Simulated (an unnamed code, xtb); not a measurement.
## Ranking isomers of C2H8BClSi

4 gas-phase structures of C2H8BClSi, from a drawn sample of its isomers (lower ones may exist). Each was relaxed with GFN2-xTB; where two conformers were screened, the lower at r2SCAN-D4/def2-SVP is listed:

A. `BC[SiH2]CCl`, a singlet
B. `BC[Si@@H](C)Cl`, a singlet
C. `B[C@@H](Cl)[SiH2]C`, a singlet
D. `B[Si](C)(C)Cl`, a singlet

Task: Estimate their order in r2SCAN-D4/def2-SVP energy at these geometries, lowest first.

Result: Calculated order at r2SCAN-D4/def2-SVP: B (0.0), D (50.7), C (174.1), A (179.5) kJ/mol.

Energies above the lowest of each column, in kJ/mol; the last columns are at B3LYP-D3(BJ)/def2-SVP geometries and were run for some of them only (a dash: not run or not comparable):

```csv
structure,GFN2-xTB,HF/STO-3G,r2SCAN-D4/def2-SVP,B3LYP-D3(BJ)/def2-SVP,CCSD(T)/def2-SVP + ΔMP2/def2-TZVPP
B,0.0,0.0,0.0,0.0,0.0
D,54.6,22.9,50.7,47.5,46.6
C,123.8,178.7,174.1,169.3,177.1
A,134.8,175.8,179.5,–,–
```

Every level run on B puts it lowest or level with the lowest. Flexible structures stand in one conformer each, not always the lowest. Frequencies (GFN2-xTB) were run for B, C, D alone. ΔMP2 is the change of the MP2 energy from the smaller to the larger basis.

Over these structures GFN2-xTB departs from r2SCAN-D4/def2-SVP by 24.7 kJ/mol on average once a common shift is removed. The r2SCAN-D4/def2-SVP energy: about 1.3 s on a shared host (unnamed code).

Hardware used for the timed runs behind this: 2 threads of Intel Xeon 6975P-C (Granite Rapids). The machines were shared with other jobs. The unnamed code was a development build.
